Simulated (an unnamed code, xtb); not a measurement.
One start relaxed at several levels (xtb for GFN2-xTB, else the unnamed code in def2-TZVP; correlated levels with the program's default frozen cores; the unnamed code runs restricted): BeHCl, start shape: bent 90.

```xyz
3

Be    -0.2412    -0.3720    -0.6299
H     -0.0152     0.8550    -0.6174
Cl     0.2564    -0.4829     1.2473
```
Charge 0, spin multiplicity 1.

Bonds are judged by distance (1.2 times the sum of covalent radii, 1.32 for bridging hydrogen, 1.5 where pieces are held stiffly; atoms across a flat four-ring of two O, N, S or halogen bridges, and doubly bridged s-block atoms, are not joined).

```tsv
level	first stationary point	lowering from it (kcal/mol)	final structure	point group	Be–Cl bonds (Å)	Be–H bonds (Å)	lowest mode (cm⁻¹)	rough cost (core-s, shared machine)
GFN2-xTB	minimum	0.0	same bonds, linear	C∞v	1.756	1.267	362	-
HF	minimum	0.0	same bonds, linear	C∞v	1.814	1.326	556	10
MP2	minimum	0.0	same bonds, linear	C∞v	1.814	1.325	541	20
CCSD(T)	minimum	0.0	same bonds, linear	C∞v	1.815	1.328	538	80
```

MP2, CCSD(T): Frozen core orbitals: 5, fewer than the noble-gas cores hold.
